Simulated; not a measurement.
Es51+, configuration [Kr] 4d10 4f2 (the NIST ground configuration).

All-electron calculation, Dirac Kohn-Sham, LB94 model potential, spin-unpolarised, spherical densities, finite nucleus; open shells fill j = l - 1/2 first; Fermi nuclear charge, rms radius 5.85 fm (estimated from 0.836 A^(1/3) + 0.57 fm). Program: a radial shooting solver on a logarithmic mesh with Libxc functionals.

Energy parts (hartree):
kinetic: 41677.8359
electron-nucleus: -80411.4605
Hartree: 6991.7129
(The LB94 potential has no energy functional, so no total or exchange-correlation energy is given.)

Orbitals (lengths in bohr, moments of r in powers of bohr; r(90%) holds 90 % of the orbital's charge):
orbital  occ.  eigenvalue (hartree)       <r^4>      <r^2>  r(90%)  <1/r>
1s1/2       2             -5200.050   1.307e-07  0.0002110  0.0228  140.7
2s1/2       2             -1074.169  0.00001700   0.003065  0.0800  36.24
2p1/2       2             -1043.716   9.427e-06   0.002066  0.0687  36.35
2p3/2       4             -838.2934  0.00002043   0.003221  0.0836  24.87
3s1/2       2             -344.4719   0.0005866    0.01967   0.193  13.14
3p1/2       2             -330.2562   0.0004872    0.01747   0.185  13.08
3p3/2       4             -281.3856   0.0008374    0.02322   0.211  10.05
3d3/2       4             -258.9667   0.0005165    0.01724   0.188  9.930
3d5/2       6             -249.4743   0.0005991    0.01874   0.195  9.371
4s1/2       2             -149.5904    0.009556    0.08245   0.385  5.973
4p1/2       2             -143.0888    0.009224    0.08019   0.383  5.901
4p3/2       4             -127.9447     0.01413    0.09995   0.425  4.842
4d3/2       4             -117.7684     0.01283    0.09326   0.417  4.722
4d5/2       6             -114.8607     0.01427    0.09864   0.428  4.522
4f5/2       2             -102.6235     0.01007    0.07989   0.396  4.353
4f7/2       0             -101.7124     0.01056    0.08201   0.400  4.279

The highest occupied level is 4f5/2 at -2792.5 eV. The electron density at the nucleus is 1.12e+07 e/bohr^3.

Cost: the run behind this took 0.15 s on one thread (processor not recorded).
